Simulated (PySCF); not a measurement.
This PySCF input asks for the NMR shieldings of SMILES [C@H](C(=C)F)(F)[GeH2][N](C)C, C5H11F2GeN; the geometry comes from GFN2-xTB.

```python
import basis_set_exchange as bse
import numpy as np
from pyscf import gto, dft
from pyscf.prop import nmr

atoms = """
C     3.257180   -1.201375    0.431230
C     2.067275   -0.637083    0.447007
F     0.987876   -1.301077    0.954713
C     1.618323    0.667686   -0.087860
F     2.600224    1.260734   -0.851744
Ge   -0.056133    0.389411   -1.233671
N    -1.648237    0.252908   -0.369406
C    -2.124885    1.372985    0.412084
C    -2.100382   -1.016930    0.157920
H     4.098414   -0.673765    0.023671
H     3.411659   -2.191543    0.819114
H     1.399944    1.365813    0.730871
H    -0.164174    1.626903   -2.082802
H     0.095386   -0.862588   -2.048369
H    -1.778259    1.336226    1.453184
H    -3.218078    1.375398    0.419922
H    -1.777837    2.303401   -0.039062
H    -1.717087   -1.820798   -0.468288
H    -3.192857   -1.047837    0.142304
H    -1.763501   -1.187791    1.186146
"""
names = dict.fromkeys(["C", "F", "Ge", "N", "H"], "pcSseg-1")
basis = {el: gto.basis.parse(bse.get_basis(n, elements=[el], fmt="nwchem")) for el, n in names.items()}
mol = gto.M(atom=atoms, basis=basis, charge=0, verbose=0)
mf = dft.RKS(mol, xc="PBE0")
mf.grids.level = 2
mf.grids.alignment = dft.numint.BLKSIZE   # the property module wants whole blocks of grid points
mf.conv_tol = 1e-9
mf.kernel()

calc = nmr.RKS(mf)   # GIAO
C = mf.mo_coeff
Co = C[:, mf.mo_occ > 0]
resp = mf.gen_response(singlet=True, hermi=2)
def vind(x):   # induced exchange potential for any number of trial vectors
    d = np.einsum("pi,xij,qj->xpq", C, 2 * x.reshape(-1, C.shape[1], Co.shape[1]), Co, optimize=True)
    return np.einsum("xpq,pi,qj->xij", resp(d - d.transpose(0, 2, 1)), C, Co, optimize=True).ravel()
mo1, _ = nmr.rhf.solve_mo1(calc, with_cphf=vind)
sigma = calc.kernel(mo1)
for i, s in enumerate(sigma):   # ppm
    w = np.linalg.eigvalsh((s + s.T) / 2)
    print("%2d %-2s iso %8.1f  s11 %8.1f  s22 %8.1f  s33 %8.1f" % (i, mol.atom_pure_symbol(i), w.mean(), *w))
```

Q: What are the results?

A: 
```
 0 C  iso     95.3  s11     -3.1  s22    115.3  s33    173.5
 1 C  iso     11.6  s11    -96.7  s22     63.1  s33     68.4
 2 F  iso    284.1  s11    197.4  s22    303.6  s33    351.4
 3 C  iso     97.3  s11     54.7  s22     86.8  s33    150.3
 4 F  iso    430.7  s11    382.2  s22    421.2  s33    488.6
 5 Ge iso   1371.0  s11   1281.3  s22   1308.8  s33   1523.0
 6 N  iso    236.5  s11    214.3  s22    233.1  s33    262.0
 7 C  iso    143.4  s11    119.4  s22    125.5  s33    185.2
 8 C  iso    141.4  s11    119.1  s22    121.8  s33    183.2
 9 H  iso     26.9  s11     24.5  s22     24.9  s33     31.2
10 H  iso     26.6  s11     23.4  s22     24.9  s33     31.6
11 H  iso     26.1  s11     23.2  s22     27.2  s33     27.9
12 H  iso     27.0  s11     20.0  s22     23.0  s33     38.1
13 H  iso     27.2  s11     21.4  s22     22.9  s33     37.4
14 H  iso     29.1  s11     24.2  s22     27.7  s33     35.6
15 H  iso     29.0  s11     24.4  s22     26.0  s33     36.6
16 H  iso     28.7  s11     23.8  s22     27.2  s33     35.3
17 H  iso     28.9  s11     24.4  s22     27.1  s33     35.1
18 H  iso     29.1  s11     24.3  s22     26.4  s33     36.6
19 H  iso     29.1  s11     23.9  s22     28.3  s33     35.2
```

These numbers come from an equivalent density-fitted implementation of the same equations, which agrees with the script to about 0.01 ppm for H and up to a few tenths of a ppm for heavy atoms, so last digits may differ.

Relativistic effects, spin–orbit coupling among them, are left out; they matter for Ge and for the light atoms bonded to it.

Size and cost of the density-fitted run: 232 basis functions, 72 s wall time on 1 thread of an Arm Neoverse V1, shared host; peak memory 0.96 GiB.
